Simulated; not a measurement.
Reaction (cleavage of the Al–B bond): `C=N[BH][AlH][NH2]` + HCl → `[NH2][AlH][Cl]` + `BN=C`

Computed with an electronic-structure code on PBE0-D4/def2-TZVP structures; ΔE is electronic, products minus reactants. CBS: MP2 limit from def2 TZ/QZ plus the TZ coupled-cluster correction, frozen cores. This one scheme is used for every species. Functionals use def2-TZVPP. One conformer a species, not always the lowest.

```tsv
species	BLYP energy (Eh)
`C=N[BH][AlH][NH2]`	-418.54539
HCl	-460.81404
`[NH2][AlH][Cl]`	-759.32072
`BN=C`	-120.10607
```

Question: Work out ΔE.

Answer: ΔE = (-759.32072) + (-120.10607) − (-418.54539) − (-460.81404) = -0.06736 Eh = -176.9 kJ/mol. CCSD(T)/CBS gives -183.6 kJ/mol.

Largest T1 diagnostic among the species: 0.017.

From BLYP to BHLYP (50 % exact exchange), in def2-TZVPP and without D4, ΔE moves by −21.4 kJ/mol. The D4 term adds +3.9 kJ/mol with B3LYP and +2.5 kJ/mol with PBE0; it sums over pairs of atoms, weighted by their polarisabilities, and B3LYP, whose exchange is more repulsive, gets the larger term. In def2-TZVPP, CCSD(T) changes the Hartree–Fock value by +34.8 kJ/mol (the triples alone add +5.1 kJ/mol) and MP2 changes it by +25.5 kJ/mol.

B3LYP here is the variant with VWN-RPA as its local correlation; programs differ in this.

Wall times of runs on species here (2 to 11 atoms): PBE0-D4/def2-TZVPP single point (4 runs), 0.2 to 2.2 s each; PBE0-D4/def2-TZVP relaxation (4 runs), 0.65 to 74 s each. They ran on 2 to 4 threads of Arm Neoverse V1 (where recorded). Some hosts were shared, and the program was a development build.
